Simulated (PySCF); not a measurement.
Compounds:

A. SMILES CC1=C[SiH2]N[Si@H]1C#N
B. SMILES C#C[Si@]([SiH3])(C#N)NC
C. SMILES [Si@H]([SiH2]C#CC)(N)C#N

Spectrum 1. ¹³C{¹H} NMR (computed): δ 124.6 (C), 103.8 (CH), 89.1 (C), 33.0 (CH3).

Spectrum 2. ¹³C{¹H} NMR (computed): δ 127.5 (C), 118.5 (C), 74.4 (C), 6.4 (CH3).

Spectrum 3. ¹³C{¹H} NMR (computed): δ 165.9 (C), 148.2 (CH), 125.7 (C), 26.8 (CH3).

- PBE0/pcSseg-1 with gauge-including orbitals
- GFN2-xTB structure
- run in PySCF 2.14
- no relativistic terms, rapidly exchanging positions averaged, single conformer, isolated molecule

Shifts are taken against calculated references (same method and geometry level): ¹³C vs TMS. Shifts are as computed. Against solution values, carbons near 30 ppm lie about +3 ppm off and those near 130 ppm about +5 ppm. Of 1309 compounds with measured shifts, 239 miss one by over three times the rms of a fit or turn the order of signals round; such compounds aren't used in these exercises.

Which spectrum belongs to which compound?

## Answers

1–B, 2–C, 3–A.

- Spectrum 1 (B): 4 ¹³C signals; δC 124.6 is a nitrile carbon; δC 103.8 is a terminal alkyne carbon.
- Spectrum 2 (C): 4 ¹³C signals; δC 127.5 is a nitrile carbon; δC 74.4 is an alkyne carbon.
- Spectrum 3 (A): 4 ¹³C signals; δC 148.2 is an alkene CH; δC 125.7 is a nitrile carbon.

Timing: 3 timed runs behind this (PBE0/pcSseg-1 NMR shielding; inputs of 16 atoms) needed 32 to 56 s of wall time each, on one thread of Arm Neoverse N1 or Arm Neoverse V1. The hosts were shared, so the times are rough.
